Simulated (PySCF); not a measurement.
A GIAO shielding run with PySCF (density fitting, non-relativistic, gas phase) on SMILES [SiH2]1[Si]([SiH2]SC)([SiH3])[SiH2]O1, CH12OSSi5:

```
$ OMP_NUM_THREADS=1 python probes_run.py task.json out

{"job": {"kind": "nmr", "xc": "PBE0", "basis": "pcSseg-1"}, "charge": 0, "multiplicity": 1}
C      4.125786     0.161529    -0.232232
S      2.493764     0.953817    -0.292743
Si     1.213299    -0.781691    -0.211872
Si    -0.926286     0.129241    -0.216626
Si    -1.120593     2.445240    -0.538237
Si    -2.486573    -1.230565    -1.370926
O     -3.102630    -1.545872     0.131150
Si    -2.349572    -0.834812     1.420339
H      4.208951    -0.428640     0.675464
H      4.864189     0.956457    -0.229723
H      4.257623    -0.467579    -1.107510
H      1.668736    -1.600454    -1.344585
H      1.699771    -1.514441     0.965654
H     -1.518093     3.147916     0.686670
H      0.144047     3.018855    -0.983459
H     -2.133675     2.769584    -1.549958
H     -2.148928    -2.535972    -1.936714
H     -3.585627    -0.638635    -2.129822
H     -1.921929    -1.935175     2.284012
H     -3.387408    -0.058123     2.094059
```

Hardware: 1 thread of an Arm Neoverse N1, shared host. The job also computes population analyses, field gradients, ring-centre shieldings.

Question: How large is the calculation?

Answer: 112 electrons, 238 basis functions and 1382 auxiliary functions.

Question: How long does it take, and how much memory does it need?

Answer: 100 s of wall time, with 13 SCF cycles and 5 response iterations; peak memory 1.1 GiB. Times on a shared host scatter by some tens of per cent.
